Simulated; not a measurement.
Results of a calculation; reference values are marked as such.
All-electron atom: Bk3+ in [Rn] 5f(up 4, down 4) (spins set by hand, not the high-spin state). Level of theory: scalar-relativistic Kohn-Sham, PBE, spin-polarised, spherical densities, point nucleus (a radial shooting solver on a logarithmic mesh with Libxc functionals).

Radial electron density D(r) = 4 pi r^2 rho(r):

| r (bohr) | D(r) (e/bohr) |
|---|---|
| 0.002235 | 72.34 |
| 0.002581 | 82.70 |
| 0.002981 | 93.54 |
| 0.00347 | 105.1 |
| 0.004008 | 115.8 |
| 0.004629 | 125.5 |
| 0.005345 | 133.6 |
| 0.006223 | 139.7 |
| 0.007187 | 142.5 |
| 0.0083 | 142.3 |
| 0.009585 | 139.3 |
| 0.01116 | 133.9 |
| 0.01289 | 128.3 |
| 0.01488 | 124.6 |
| 0.01719 | 125.1 |
| 0.02001 | 132.0 |
| 0.02311 | 145.0 |
| 0.02669 | 162.3 |
| 0.03107 | 180.5 |
| 0.03588 | 191.8 |
| 0.04144 | 193.0 |
| 0.04786 | 183.3 |
| 0.05572 | 166.9 |
| 0.06434 | 155.1 |
| 0.07431 | 155.2 |
| 0.08582 | 167.8 |
| 0.09991 | 184.2 |
| 0.1154 | 187.5 |
| 0.1333 | 171.2 |
| 0.1551 | 141.7 |
| 0.1792 | 121.4 |
| 0.2069 | 121.0 |
| 0.2389 | 133.4 |
| 0.2782 | 138.4 |
| 0.3213 | 122.0 |
| 0.371 | 91.34 |
| 0.4285 | 63.88 |
| 0.4988 | 49.86 |
| 0.5761 | 47.10 |
| 0.6653 | 44.90 |
| 0.7684 | 38.60 |
| 0.8945 | 29.62 |
| 1.033 | 22.38 |
| 1.193 | 17.35 |
| 1.389 | 13.29 |
| 1.604 | 9.678 |
| 1.852 | 6.250 |
| 2.139 | 3.464 |
| 2.491 | 1.540 |
| 2.876 | 0.5897 |
| 3.322 | 0.1838 |
| 3.836 | 0.04537 |
| 4.466 | 0.007839 |
| 5.158 | 0.001123 |

D(r) has 4 maxima, at r = 0.00766, 0.0392, 0.110, 0.267 bohr, and minima at 0.0159, 0.0691, 0.193 bohr, inside which lie 1.83, 10.77, 30.17 electrons.

The calculation behind this took 0.51 s of wall time on one thread (processor not recorded).
